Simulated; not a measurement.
Family: hydrosilsesquioxane cages (HSiO1.5)n. Isolated molecules, 0 K electronic values unless said otherwise. Each species was relaxed from one start; no search for lower structures was made at this level. All members: neutral, multiplicity 1. Level: PBE0-D3(BJ)/def2-SVP // PBE-D3(BJ)/def2-SVP.  The removal energy is E(N − 1 electrons) − E(N electrons) at the parent's geometry; ε(HOMO) is measured against the vacuum level.

```tsv
species	−ε(HOMO) (eV)	vertical ionisation energy (Delta-SCF) (eV)
(HSiO1.5)8 cage, 4-membered prism	8.94	withheld
(HSiO1.5)12 cage, 6-membered prism	9.01	10.20
(HSiO1.5)10 cage, 5-membered prism	9.03	10.33
(HSiO1.5)20 cage, dodecahedron	9.08	10.04
(HSiO1.5)4 cage, tetrahedron	9.45	11.37
(HSiO1.5)6 cage, 3-membered prism	9.47	11.09
```

Question: Fit vertical ionisation energy (Delta-SCF) = a + b·x to the 5 complete rows by least squares, with x = −ε(HOMO) in eV. Give a, b and the rms residual, and predict the withheld value.

Answer: Means of the 5 rows: x̄ = 9.208, ȳ = 10.606 eV. Σ(x − x̄)² = 0.21448 and Σ(x − x̄)(y − ȳ) = 0.51366, so b = 2.395 and a = ȳ − b·x̄ = -11.447 eV. The rms residual is 0.173 eV. At x = 8.94 the line gives 9.96 eV, outside the range of the fitted rows. The run for (HSiO1.5)8 cage, 4-membered prism gave 10.36 eV, so the line is off by 0.40 eV, more than twice the rms residual.

Codes: unnamed code.
